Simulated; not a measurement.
Program: an electronic-structure code. Geometries: PBE0-D4/def2-TZVP. ΔE: electronic, gas phase. CBS: MP2 limit from def2 TZ/QZ plus the TZ coupled-cluster correction, frozen cores. DFT in def2-TZVPP. Each species was taken in one conformer, which may not be the lowest.

`BC(B)O[SiH3]` + `SBS` → `BSBS` + `BCO[SiH3]`  (ligand exchange at a B–C bond)

(1) Is it downhill or uphill in electronic energy at CCSD(T)/CBS, and by how much? (An estimate is asked.)

(2) What do these levels give: r2SCAN-D4, ωB97X-V, ωB97M-V, r2SCAN, PBE0, HF/def2-TZVPP, MP2/def2-TZVPP, SCS-MP2/def2-TZVPP, SCS-MP2/def2-QZVPP, HF/CBS(def2), MP2/CBS(def2), CCSD/CBS(def2)? (An estimate is asked.)

Largest T1 diagnostic among the species: 0.015.

Answers

(1) The program gave: Downhill: ΔE = -15.0 kcal/mol.

(2) Computed: r2SCAN-D4 -14.0, ωB97X-V -14.1, ωB97M-V -13.7, r2SCAN -14.1, PBE0 -14.6, HF/def2-TZVPP -16.6, MP2/def2-TZVPP -15.7, SCS-MP2/def2-TZVPP -15.8, SCS-MP2/def2-QZVPP -15.8, HF/CBS(def2) -16.5, MP2/CBS(def2) -15.7, CCSD/CBS(def2) -14.9 kcal/mol.

The D4 term adds +0.8 kcal/mol with B3LYP and +0.4 kcal/mol with PBE0; it sums over pairs of atoms, weighted by their polarisabilities, and B3LYP, whose exchange is more repulsive, gets the larger term. In def2-TZVPP, CCSD(T) changes the Hartree–Fock value by +1.6 kcal/mol (the triples alone add −0.0 kcal/mol) and MP2 changes it by +0.9 kcal/mol.

B3LYP here is the variant with VWN-RPA as its local correlation; programs differ in this.

Wall-clock times of runs on species here (6 to 13 atoms): PBE0-D4/def2-TZVPP single point (4 runs), 2.2 to 2.9 s each on 2 to 4 threads; PBE0-D4/def2-TZVP vibrational analysis (3 runs), 46 s to 2.1 min each on 2 threads. They ran on various Arm Neoverse and Intel Xeon processors (where recorded). Some hosts were shared, and the program was a development build.
